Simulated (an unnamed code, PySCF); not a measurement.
B(Cl)2(Me)(OH2) (CH5BCl2O), SMILES CB(Cl)Cl.O (of its parts, which are bonded in the computed structure), neutral, multiplicity 1. Atoms are numbered in the order given.

```xyz
10

B     -0.0795    -0.3302     0.0000
Cl    -0.2648     0.6736     1.5444
Cl    -0.2648     0.6736    -1.5444
C     -0.7705    -1.7460     0.0000
H     -0.5027    -2.3311    -0.8946
H     -0.5027    -2.3311     0.8946
H     -1.8656    -1.6233     0.0000
O      1.6077    -0.5846     0.0000
H      1.9205    -0.0930    -0.7832
H      1.9205    -0.0930     0.7832
```
Charge 0, spin multiplicity 1.

Coordinates come from a B3LYP-D3(BJ)/def2-SVP optimisation. The structure was generated by enumeration; whether it is a known compound was not checked.

Two levels are set side by side: PBE-D3(BJ)/def2-SVP (unnamed code) and B3LYP-D3(BJ)/def2-SVP (unnamed code). Each level has its own optimised geometry; the coordinates shown are those of the second. Frequencies come from the Hessian of PySCF at each geometry. Differences are taken from unrounded values.

| quantity | B3LYP-D3(BJ) |
|---|---|
| mean bond length (Å) | 1.360 |
| bond B1–Cl2 (Å) | 1.851 |
| bond B1–Cl3 (Å) | 1.851 |
| bond B1–C4 (Å) | 1.575 |
| bond B1–O8 (Å) | 1.706 |
| bond C4–H5 (Å) | 1.102 |
| bond C4–H6 (Å) | 1.102 |
| bond C4–H7 (Å) | 1.102 |
| bond O8–H9 (Å) | 0.976 |
| bond O8–H10 (Å) | 0.976 |
| highest harmonic wavenumber (cm⁻¹) | 3743 |
| mean harmonic wavenumber (cm⁻¹) | 1264 |
| zero-point energy (kcal/mol) | 43.38 |

What does PBE-D3(BJ) give, and how far is it from B3LYP-D3(BJ)? (An estimate is asked for; the answer gives what the named calculation found.)


| quantity | PBE-D3(BJ) | PBE-D3(BJ) minus B3LYP-D3(BJ) |
|---|---|---|
| mean bond length (Å) | 1.367 | 0.006 |
| bond B1–Cl2 (Å) | 1.856 | 0.005 |
| bond B1–Cl3 (Å) | 1.856 | 0.005 |
| bond B1–C4 (Å) | 1.579 | 0.004 |
| bond B1–O8 (Å) | 1.707 | 0.000 |
| bond C4–H5 (Å) | 1.109 | 0.007 |
| bond C4–H6 (Å) | 1.109 | 0.007 |
| bond C4–H7 (Å) | 1.109 | 0.007 |
| bond O8–H9 (Å) | 0.988 | 0.011 |
| bond O8–H10 (Å) | 0.988 | 0.011 |
| highest harmonic wavenumber (cm⁻¹) | 3582 | -161 |
| mean harmonic wavenumber (cm⁻¹) | 1232 | -32 |
| zero-point energy (kcal/mol) | 42.28 | -1.10 |

Exact exchange shortens and stiffens bonds; PBE has none. Differences between two approximate levels are no errors against the true value.
